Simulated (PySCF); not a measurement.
Molecule: SMILES F[CH2][GeH2][GeH2][SiH3], CH$_{9}$FGe$_{2}$Si.

Geometry (Å), atoms numbered from 1 in this order:
```xyz
14

F     1.1510    1.6177    0.1205
C     1.8887    0.6578    0.8065
Ge    1.3285   -1.1068    0.0504
Ge   -0.7623   -0.6603   -1.0444
Si   -2.3251    0.7085    0.0594
H     1.6383    0.7785    1.8626
H     2.9403    0.9093    0.6624
H     2.4757   -1.5848   -0.8153
H     1.3560   -2.0799    1.2120
H    -0.3667   -0.1636   -2.4184
H    -1.3269   -2.0228   -1.4069
H    -2.6964    0.0764    1.3296
H    -1.7749    2.0336    0.3260
H    -3.5270    0.8359   -0.7667
```

Frames of a GFN2-xTB Langevin trajectory at 300 K; GIAO PBE0/pcSseg-1 shieldings in PySCF 2.14.0 with density-fitted response routines, gas phase, non-relativistic; equivalent atoms averaged within each frame.

Scale: $^{19}$F (170.95 ppm) against CFCl3; $^{13}$C (186.93 ppm) and $^{29}$Si (349.16 ppm) and $^{1}$H (31.72 ppm) vs TMS; $^{73}$Ge (1330.96 ppm) vs GeMe4 (reference shieldings calculated alike). The references are static minima.

Problem. How do the shifts (ppm) fluctuate along the trajectory?

Solution. 
```tsv
time (fs)	F1	C2	Ge3	Ge4	Si5	H6/H7	H12/H13/H14	H8/H9	H10/H11
optimised geometry	-273.6	80.5	-210	-392	-103.6	5.22	3.77	4.20	3.35
250	-256.0	82.3	-205	-419	-102.2	5.91	3.88	3.70	2.85
425	-274.5	84.9	-207	-413	-111.0	5.42	3.71	5.40	3.70
625	-253.0	91.4	-197	-412	-108.9	5.08	3.90	4.54	3.61
800	-279.5	81.3	-200	-401	-110.4	5.96	3.73	4.40	3.00
1000	-282.7	79.4	-207	-383	-89.5	5.62	4.71	4.39	4.38
mean of frames	-269.1	83.9	-203	-406	-104.4	5.60	3.99	4.49	3.51
standard deviation	13.7	4.6	5	14	9.0	0.37	0.41	0.60	0.61
```

5 frames give an uncertainty of the mean of about the standard deviation over 2.2 at best, since frames this close in time may not be independent; classical motion lacks zero-point vibration, and the reference would need the same averaging.

Cost: 6 timed runs behind this (PBE0/pcSseg-1 NMR shielding; inputs of 14 atoms) needed 20 to 32 s of wall time each (median 21 s), on one thread of Arm Neoverse V1 or Intel Xeon Platinum 8488C. The hosts were shared with other jobs.
